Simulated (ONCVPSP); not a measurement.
Plane-wave convergence, ONCV potential for Ce (Z = 58)

ONCVPSP 4.0.1 input, shortened (lines: element, Z, core and valence counts, functional; n l f; lmax; l rc ep ncon nbas qcut; lloc lpopt rc5 dvloc0; l nproj debl; icmod fcfact rcfact), PBEsol, scalar-relativistic:

```
  Ce 58.00    9    5  -116133      upf
    1    0    2.00
    2    0    2.00
    2    1    6.00
    3    0    2.00
    3    1    6.00
    3    2   10.00
    4    0    2.00
    4    1    6.00
    4    2   10.00
    4    3    1.00
    5    0    2.00
    5    1    6.00
    5    2    1.00
    6    0    2.00
    3
    0    1.95    0.00    4    7    5.40
    1    2.00    0.00    4    7    4.10
    2    4.00    0.00    5   10    4.40
    3    1.65    0.00    4    8    9.00
    4    5    1.50    3.00
    0    2    1.50
    1    2    0.60
    2    2    3.00
    3    2    3.50
    3    3.00    1.25
```

In the p channel the program set the typed energies aside and used -0.854, 0.250 Ha.

Task: For each optimised wave give the share of its norm inside rc, the residual kinetic energy above qcut (Ha) and the cutoffs (Ha) for errors of 10, 1, 0.1 and 0.01 mHa per electron.

Result:

| wave | norm inside rc | residual KE | 10 mHa | 1 mHa | 0.1 mHa | 0.01 mHa |
| --- | --- | --- | --- | --- | --- | --- |
| 5s | 0.825 | 7.4e-05 | 9.4 | 12.0 | 14.5 | 30.5 |
| 6s | 0.045 | 2.7e-05 | 7.3 | 10.7 | 13.3 | 18.7 |
| 5p | 0.699 | 3.1e-03 | 4.2 | 18.7 | 35.2 | 44.5 |
| p projector 2 | 0.116 | 2.0e-03 | 3.9 | 9.8 | 22.0 | 36.8 |
| 5d | 0.818 | 1.7e-08 | 4.1 | 5.5 | 6.7 | 7.7 |
| d projector 2 | 0.200 | 4.6e-06 | 6.2 | 7.8 | 8.8 | 9.7 |
| 4f | 0.846 | 5.6e-04 | 34.2 | 39.1 | 90.2 | 124.0 |
| f projector 2 | 0.216 | 8.1e-03 | 39.7 | 105.4 | 128.1 | 162.2 |

The occupied waves need 39 Ha and 90 Ha for 1 and 0.1 mHa. The cutoffs count occupied waves only; projector 2 of the f channel, the hardest unoccupied one, needs 105 Ha at the loose tolerance. Note: no bound ghost flagged; GHOST(+) flagged for s at 112.7 eV, d at 378.6 eV.

Cost: the ONCVPSP run behind this took 6.8 s on one thread (processor not recorded).
